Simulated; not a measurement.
Results of a calculation; reference values are marked as such.
Q: Code: a radial shooting solver on a logarithmic mesh with Libxc functionals. Model: Dirac Kohn-Sham, BLYP, spin-unpolarised, spherical densities, finite nucleus; open shells fill j = l - 1/2 first; Fermi nuclear charge, rms radius of each element as measured or else 0.836 A^(1/3) + 0.57 fm. Each species is in its NIST ground configuration. Rank W3+, Mo3+, Cr3+, Sg3+ by Delta-SCF ionisation energy (eV), largest first.

A: Cr3+ 48.378, Mo3+ 39.513, W3+ 37.563, Sg3+ 35.320.

Run times: 8 timed runs behind this took 0.07 to 0.19 s of wall time each (median 0.12 s), on one thread (processor not recorded).
